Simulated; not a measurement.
Input:
A basis named .json is the Basis Set Exchange file of that set.

Input:
```yaml
crystal:
  periodic: [false, false, false]
  atoms:
    - {symbol: S, position_ang: [-0.00363453, -0.14274570, -1.42474196]}
    - {symbol: H, position_ang: [0.98044135, 0.77796694, -1.50922476]}
    - {symbol: H, position_ang: [-0.97661241, 0.79001560, -1.50559534]}
    - {symbol: S, position_ang: [0.00497619, 0.14272871, 1.42473961]}
    - {symbol: H, position_ang: [0.96571839, -0.80260516, 1.50581212]}
    - {symbol: H, position_ang: [-0.99101385, -0.76510562, 1.50904562]}
basis:
  gaussian:
    orbitals: aug-cc-pV_D+d_Z.json
total_charge: 1
magnetization: {spin_polarized: true, initial_magnetization: 1}
correlation: {method: ccsd_t, electrons: outside_noble_gas}
output: {forces: true}
```

Question: Which total energy does the run end on?

Answer: -797.45309 Eh (CCSD(T)/aug-cc-pV(D+d)Z). The basis has 100 functions.

It need not be the lowest isomer of its formula.
